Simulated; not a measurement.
## Match the barriers

Saddle point of CH7BFNSi, closed shell (CH₇BFNSi ([CH3][NH][B]([F])[SiH3]) → CH₅BFNSi ([CH3][N]1[SiH2][B]1[F]) + H₂; bonds formed: Si2–N3, H5–H7; bonds broken: Si2–H7, N3–H5), PBE0-D4/def2-TZVP structure:

B1  (0.373, -0.011, 1.239)
Si2  (1.247, 1.292, 0.063)
N3  (-0.226, -0.415, 0.088)
C4  (-1.121, -1.515, -0.177)
H5  (-0.215, 1.064, -0.930)
F6  (0.361, -0.414, 2.513)
H7  (0.012, 1.823, -1.177)
H8  (1.437, 2.783, 0.122)
H9  (2.234, 0.840, -0.948)
H10  (-2.043, -1.160, -0.651)
H11  (-0.659, -2.226, -0.871)
H12  (-1.400, -2.061, 0.730)
(Å)

Program: an electronic-structure code. Basis: def2-TZVPP, with def2-QZVPP for the basis limit. Cores are frozen in the correlated methods. Extrapolation: Hartree–Fock as exp(−7.88 √X), correlation as X^−2.97. Four methods, as single points on the PBE0-D4 structures, gave these electronic barriers from the start structure: 72.97, 79.15, 83.00, 99.19 kcal/mol.

**Question.** The methods were, in alphabetical order, CCSD(T), HF, r2SCAN-D4, SPW92. Which gave which? (Judge from chemistry; the calculation decides.)

**Answer.** The calculation gives: SPW92 72.97; r2SCAN-D4 79.15; CCSD(T) 83.00; HF 99.19 kcal/mol. For comparison, CCSD(T) at an estimated basis limit (MP2 extrapolated from triple and quadruple zeta, plus CCSD(T) − MP2 in triple zeta) gives 82.32 kcal/mol.

The T1 diagnostic stays at or below 0.015.

Labels in which every atom is bracketed show which atoms are joined, not bond orders.

For scale, one of the runs: CCSD(T)/def2-TZVPP, 264 basis functions, launched by `dft run in.yaml --threads 8 --pin off --events-out ev --progress --plain --max-ram 19148MiB`. The run took 96 s on 8 CPU threads of an Intel Xeon Platinum 8259CL (shared host), with 6.6 GiB of host memory at its peak.
